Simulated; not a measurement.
The numbers below are computed, except where a source is named.
Species: U2+. Configuration: [Rn] 5f4.

Level of theory: Dirac Kohn-Sham, BLYP, spin-unpolarised, spherical densities, finite nucleus; open shells are shared between the two j in proportion to 2j + 1; Fermi nuclear charge, rms radius 5.8571 fm (a radial shooting solver on a logarithmic mesh with Libxc functionals).

Energy parts (hartree):
total: -28065.4961
kinetic: 34317.6629
electron-nucleus: -72344.8132
Hartree: 10441.2397
exchange-correlation: -479.5854

Orbitals (lengths in bohr, moments of r in powers of bohr; r(max) is where P^2 peaks):
[
 {"orbital": "1s1/2", "occ.": "2", "eigenvalue (hartree)": "-4250.577", "r(max)": "0.008131", "small-component weight": "1.27e-01"},
 {"orbital": "2s1/2", "occ.": "2", "eigenvalue (hartree)": "-794.1877", "r(max)": "0.04857", "small-component weight": "3.00e-02"},
 {"orbital": "2p1/2", "occ.": "2", "eigenvalue (hartree)": "-766.6931", "r(max)": "0.03464", "small-component weight": "3.02e-02"},
 {"orbital": "2p3/2", "occ.": "4", "eigenvalue (hartree)": "-626.0286", "r(max)": "0.04357", "small-component weight": "2.55e-02"},
 {"orbital": "3s1/2", "occ.": "2", "eigenvalue (hartree)": "-200.7003", "r(max)": "0.1371", "small-component weight": "1.03e-02"},
 {"orbital": "3p1/2", "occ.": "2", "eigenvalue (hartree)": "-188.0048", "r(max)": "0.1268", "small-component weight": "1.03e-02"},
 {"orbital": "3p3/2", "occ.": "4", "eigenvalue (hartree)": "-155.5979", "r(max)": "0.1446", "small-component weight": "8.89e-03"},
 {"orbital": "3d3/2", "occ.": "4", "eigenvalue (hartree)": "-135.1657", "r(max)": "0.1112", "small-component weight": "8.79e-03"},
 {"orbital": "3d5/2", "occ.": "6", "eigenvalue (hartree)": "-128.5875", "r(max)": "0.1159", "small-component weight": "8.44e-03"},
 {"orbital": "4s1/2", "occ.": "2", "eigenvalue (hartree)": "-51.35138", "r(max)": "0.3051", "small-component weight": "3.73e-03"},
 {"orbital": "4p1/2", "occ.": "2", "eigenvalue (hartree)": "-45.59464", "r(max)": "0.3009", "small-component weight": "3.64e-03"},
 {"orbital": "4p3/2", "occ.": "4", "eigenvalue (hartree)": "-37.14650", "r(max)": "0.3354", "small-component weight": "3.11e-03"},
 {"orbital": "4d3/2", "occ.": "4", "eigenvalue (hartree)": "-27.88990", "r(max)": "0.3231", "small-component weight": "2.90e-03"},
 {"orbital": "4d5/2", "occ.": "6", "eigenvalue (hartree)": "-26.33565", "r(max)": "0.3331", "small-component weight": "2.77e-03"},
 {"orbital": "4f5/2", "occ.": "6", "eigenvalue (hartree)": "-14.17056", "r(max)": "0.2834", "small-component weight": "2.43e-03"},
 {"orbital": "4f7/2", "occ.": "8", "eigenvalue (hartree)": "-13.76577", "r(max)": "0.2877", "small-component weight": "2.38e-03"},
 {"orbital": "5s1/2", "occ.": "2", "eigenvalue (hartree)": "-11.64437", "r(max)": "0.6345", "small-component weight": "1.20e-03"},
 {"orbital": "5p1/2", "occ.": "2", "eigenvalue (hartree)": "-9.40494", "r(max)": "0.6527", "small-component weight": "1.10e-03"},
 {"orbital": "5p3/2", "occ.": "4", "eigenvalue (hartree)": "-7.40818", "r(max)": "0.7248", "small-component weight": "9.23e-04"},
 {"orbital": "5d3/2", "occ.": "4", "eigenvalue (hartree)": "-4.11792", "r(max)": "0.7845", "small-component weight": "7.28e-04"},
 {"orbital": "5d5/2", "occ.": "6", "eigenvalue (hartree)": "-3.82319", "r(max)": "0.8084", "small-component weight": "6.88e-04"},
 {"orbital": "5f5/2", "occ.": "1.71429", "eigenvalue (hartree)": "-0.49820", "r(max)": "1.068", "small-component weight": "2.76e-04"},
 {"orbital": "5f7/2", "occ.": "2.28571", "eigenvalue (hartree)": "-0.46993", "r(max)": "1.092", "small-component weight": "2.61e-04"},
 {"orbital": "6s1/2", "occ.": "2", "eigenvalue (hartree)": "-2.11761", "r(max)": "1.359", "small-component weight": "2.84e-04"},
 {"orbital": "6p1/2", "occ.": "2", "eigenvalue (hartree)": "-1.48167", "r(max)": "1.488", "small-component weight": "2.24e-04"},
 {"orbital": "6p3/2", "occ.": "4", "eigenvalue (hartree)": "-1.16750", "r(max)": "1.689", "small-component weight": "1.70e-04"}
]

The highest occupied level is 5f7/2 at -12.787 eV. The electron density at the nucleus is 6.137e+06 e/bohr^3. Summed over all electrons, <r^2> = 58.81 bohr^2, which gives a Langevin (diamagnetic) susceptibility term of -46.6 x 10^-6 cm^3/mol.

Cost: the run behind this took 0.21 s of wall time on one thread (processor not recorded).
